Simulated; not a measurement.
Values are calculated unless marked as measured or tabulated.
Ac4+, 85 electrons, occupied as [Xe] 4f14 5d10 6p5 7p2 (not the ground configuration).

Code: a radial shooting solver on a logarithmic mesh with Libxc functionals. Model: Dirac Kohn-Sham, PBEsol, spin-unpolarised, spherical densities, finite nucleus; open shells fill j = l - 1/2 first; Fermi nuclear charge, rms radius 5.6697 fm.

Energy parts (hartree):
total: -25760.1390
kinetic: 30982.2682
electron-nucleus: -65831.1759
Hartree: 9530.7824
exchange-correlation: -442.0137

Orbitals (lengths in bohr, moments of r in powers of bohr):
orbital,occ.,eigenvalue (hartree),<r^4>,<r>,small-component weight
1s1/2,2,-3923.833,2.339e-07,0.01434,1.18e-01
2s1/2,2,-725.1897,0.00003226,0.05947,2.76e-02
2p1/2,2,-699.2160,0.00001860,0.04833,2.77e-02
2p3/2,4,-579.8609,0.00003336,0.05815,2.38e-02
3s1/2,2,-182.1781,0.001151,0.1547,9.42e-03
3p1/2,2,-170.2444,0.0009807,0.1455,9.38e-03
3p3/2,4,-142.9942,0.001503,0.1633,8.21e-03
3d3/2,4,-123.6260,0.0009605,0.1411,8.10e-03
3d5/2,6,-118.0010,0.001087,0.1463,7.81e-03
4s1/2,2,-46.61229,0.02386,0.3377,3.37e-03
4p1/2,2,-41.26870,0.02449,0.3366,3.27e-03
4p3/2,4,-34.28322,0.03633,0.3724,2.82e-03
4d3/2,4,-25.64054,0.03908,0.3710,2.61e-03
4d5/2,6,-24.34480,0.04368,0.3819,2.50e-03
4f5/2,6,-13.01565,0.05042,0.3759,2.16e-03
4f7/2,8,-12.68914,0.05329,0.3815,2.11e-03
5s1/2,2,-11.40616,0.4571,0.7141,1.04e-03
5p1/2,2,-9.38628,0.5603,0.7463,9.51e-04
5p3/2,4,-7.80740,0.8363,0.8253,8.03e-04
5d3/2,4,-4.84013,1.485,0.9354,6.23e-04
5d5/2,6,-4.60799,1.669,0.9632,5.91e-04
6s1/2,0,-3.10040,9.383,1.528,2.75e-04
6p1/2,2,-2.48433,13.76,1.673,2.31e-04
6p3/2,3,-2.17057,20.14,1.843,1.95e-04
6d3/2,0,-1.37191,52.66,2.322,1.28e-04
6d5/2,0,-1.33368,58.03,2.381,1.23e-04
7p1/2,2,-1.01671,220.1,3.398,7.08e-05
7p3/2,0,-0.93236,291.7,3.649,6.38e-05

The highest occupied level is 7p1/2 at -27.666 eV. The configuration is held as typed, so some empty levels lie below it. Summed over all electrons, <r^2> = 64.52 bohr^2, which gives a Langevin (diamagnetic) susceptibility term of -51.1 x 10^-6 cm^3/mol.

Timing: the calculation behind this took 0.25 s of wall time on one thread (processor not recorded).
